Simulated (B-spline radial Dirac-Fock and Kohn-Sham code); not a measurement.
Binding energies of Pa⁵³⁺

System: the Pa⁵³⁺ ion in the configuration [Kr] 4d2; nuclear rms radius 5.6995 fm (A = 231).

Method: Dirac-Fock ΔSCF + Breit + QED. Computed with a radial atomic solver. Electron correlation is not included. Energies are counted from the vacuum level.

All terms are in eV, carry their sign (relaxation lowers the binding energy) and add up to the binding energy; ⟨r⟩ is the mean radius of the orbital in the initial state.

| subshell | −ε (Koopmans) | relaxation | Gaunt | retardation | QED | binding energy | ⟨r⟩ (bohr) |
| --- | --- | --- | --- | --- | --- | --- | --- |
| 1s | 116255.3 | -66.53 | -515.22 | 50.23 | -246.26 | 115477.5 | 0.014 |
| 2s | 24112.6 | -26.71 | -63.72 | 5.07 | -40.51 | 23986.8 | 0.057 |
| 2p1/2 | 23321.2 | -32.02 | -105.40 | 10.07 | -2.96 | 23190.9 | 0.047 |
| 2p3/2 | 19686.9 | -26.62 | -67.75 | 15.77 | -5.22 | 19603.1 | 0.057 |
| 3s | 8161.1 | -6.59 | -13.92 | 1.20 | -9.81 | 8132.0 | 0.148 |
| 3p1/2 | 7810.6 | -7.57 | -22.43 | 1.88 | -1.02 | 7781.5 | 0.139 |
| 3p3/2 | 6940.4 | -6.06 | -14.31 | 3.46 | -1.47 | 6922.0 | 0.156 |
| 3d3/2 | 6396.9 | -8.13 | -10.37 | 1.01 | 0.67 | 6380.1 | 0.134 |
| 3d5/2 | 6219.5 | -7.50 | -7.51 | 1.11 | 0.23 | 6205.9 | 0.139 |
| 4s | 3799.5 | -0.95 | -4.61 | 0.49 | -3.18 | 3791.2 | 0.298 |
| 4p1/2 | 3633.1 | -1.08 | -7.16 | 0.68 | -0.32 | 3625.2 | 0.294 |
| 4p3/2 | 3348.8 | -0.86 | -4.62 | 1.23 | -0.48 | 3344.0 | 0.319 |
| 4d | 3085.8 | -0.95 | -2.62 | 0.47 | 0.12 | 3082.8 | 0.312 |

For the deepest level, K (1s), the Breit terms make up -0.403 % of the binding energy, QED -0.213 % and orbital relaxation -0.058 %.

Spin-orbit splittings: 2p 3587.9 eV, 3p 859.5 eV, 3d 174.2 eV, 4p 281.2 eV.

Going to the tabulated ground configuration of the next ion removes an electron from N4,5 (4d), computed at 3082.8 eV. NIST lists 3119 ± 5 eV as the ionisation energy of this species (theoretical), +36.15 eV from the computed value. Where a p, d or f shell is open in either ion the computed value averages over both j values and all terms, while the table refers to the lowest levels; that difference holds spin-orbit splitting (largest in heavy or highly charged ions), term energies where several electrons share open shells, and correlation, and it can reach 10 % or more.
